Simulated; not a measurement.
Species: Xe47+. Configuration: [He] 2s2 2p3 (the NIST ground configuration).

All-electron calculation, Dirac Kohn-Sham, PBEsol, spin-unpolarised, spherical densities, finite nucleus; open shells fill j = l - 1/2 first; Fermi nuclear charge, rms radius 4.7859 fm. Program: a radial shooting solver on a logarithmic mesh with Libxc functionals.

Energy parts (eV):
| part | energy |
|---|---|
| total | -127691.725 |
| kinetic | 138845.162 |
| electron-nucleus | -273160.152 |
| Hartree | 8438.061 |
| exchange-correlation | -1814.795 |

Orbitals (lengths in bohr, moments of r in powers of bohr):
| orbital | occ. | eigenvalue (eV) | <r^2> |
|---|---|---|---|
| 1s1/2 | 2 | -38320.20 | 0.0009590 |
| 2s1/2 | 2 | -8828.961 | 0.01423 |
| 2p1/2 | 2 | -8619.361 | 0.01032 |
| 2p3/2 | 1 | -8261.515 | 0.01141 |
| 3s1/2 | 0 | -3727.111 | 0.07584 |
| 3p1/2 | 0 | -3657.316 | 0.06773 |
| 3p3/2 | 0 | -3557.478 | 0.07185 |

The highest occupied level is 2p3/2 at -8261.5 eV. The electron density at the nucleus is 2.671e+05 e/bohr^3. For comparison, the ionisation energy in NIST's Atomic Spectra Database is 8382 eV (theoretical). In exact Kohn-Sham theory the highest level is minus the ionisation energy, but local and semilocal functionals leave it too shallow, through self-interaction and a potential that decays too fast; potentials with the right tail come closer.

Beside tabulated values, note that spin-unpolarised runs miss the spin-polarisation part of the exchange energy of open shells.

Run time: the calculation behind this took 0.06 s of wall time on one thread (processor not recorded).
